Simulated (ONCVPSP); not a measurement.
## Varying the ONCV potential for neptunium

Base potential:

neptunium (Np), optimised norm-conserving Vanderbilt (ONCV), made with ONCVPSP 4.0.1 (PBEsol, scalar-relativistic). Core [Xe] 4f14 5d10, reference 5f4 6s2 6p6 6d1 7s1 (charge +1). Waves: 6s+7s: rc 2.35 bohr, ncon 4, nbas 7, qcut 4.4 1/bohr, 3 projectors, debl 1.5 Ha; 6p: rc 2.35 bohr, ncon 4, nbas 8, qcut 4.6 1/bohr, 2 projectors, debl 2.2 Ha; 6d: rc 3.20 bohr, ncon 4, nbas 8, qcut 6 1/bohr, 2 projectors, debl 2.9 Ha; 5f: rc 1.55 bohr, ncon 4, nbas 8, qcut 11.9 1/bohr, 1 projector. Local part: polynomial inside 1.35 bohr (lpopt 5, dvloc0 3 Ha). Core correction: Teter function fitted to the true core (icmod 2), fcfact 0.45.

All-electron outer shells of the reference configuration (PBEsol, scalar-relativistic, ld1.x):

```csv
shell,level (eV),outermost node (bohr),outermost maximum (bohr)
5d,-110.78,0.42,0.78
6s,-56.21,0.76,1.32
6p,-30.20,0.87,1.58
5f,-10.45,0.43,1.02
7s,-9.48,1.70,3.25
6d,-7.93,1.05,2.29
```

Cutoffs, loose and tight: the cutoffs (Ha) at which the residual kinetic energy of the hardest occupied pseudo-wave falls to 1 and 0.1 mHa per electron. They do not see the model core or the augmentation charge, which bear on the density cutoff. Test errors are all-electron minus pseudo excitation energies from the reference, over the configurations 5f4 6s2 6p6 6d1 7s2; 5f4 6s2 6p6 6d1 7s0; 5f4 6s2 6p6 6d0 7s0; 5f4 6s2 6p6 6d1.5 7s1.5. A dash means not determined; rows that change the core or the reference have their own tests.

A true bound ghost makes a file unfit for plane-wave use even where its test errors are small: the radial tests pick states by their node count and pass the ghost by.

```tsv
change	outcome	cutoff, loose	cutoff, tight	bound ghosts	GHOST(+) flags above zero	largest test error (meV)
base	generated	50 Ha	56 Ha	none	s, p	-19
local potential polynomial inside 1.35 bohr (lpopt 5, dvloc0 0.5 Ha)	generated	50 Ha	56 Ha	none	s, p, d	-19
local potential polynomial inside 1.35 bohr (lpopt 5, dvloc0 2.5 Ha)	generated	50 Ha	56 Ha	none	s, p	-19
local potential polynomial inside 1.35 bohr (lpopt 5, dvloc0 4.5 Ha)	generated	50 Ha	56 Ha	none	s	-19
local potential polynomial inside 1.35 bohr (lpopt 5, dvloc0 6.5 Ha)	generated	50 Ha	56 Ha	none	s, p	-19
local potential polynomial inside 1.35 bohr (lpopt 5, dvloc0 7.5 Ha)	generated	50 Ha	56 Ha	none	s, p	-19
local potential polynomial inside 1.35 bohr (lpopt 5, dvloc0 9 Ha)	generated	50 Ha	56 Ha	none	s	-19
```

Question: What comes out with this change to the base: local potential polynomial inside 1.35 bohr (lpopt 5, dvloc0 -2 Ha)?

Answer: outcome: generated; cutoff, loose: 50 Ha; cutoff, tight: 56 Ha; bound ghosts: s; GHOST(+) flags above zero: p, d; largest test error (meV): -19.

Question: What comes out with this change to the base: local potential polynomial inside 1.35 bohr (lpopt 5, dvloc0 -1 Ha)?

Answer: outcome: failed: oncvpsp: lschvkbb ERROR 2 0 100. Cause: the bound-state solver with the separable projectors failed.

Reading the sweep of the dvloc0 (base included, trends over the rows without a ghost): The loose cutoff stays near 50 Ha. The median size of the test errors (rows with all tests solved) stays near 5.3 meV. Bound ghosts are found at -2 Ha. The generation fails at -1 Ha.

Cost: 9 timed runs behind this (1 unconverged or failed) lasted 1.6 to 6.7 s of wall time each (median 6.1 s), on one thread (processor not recorded).
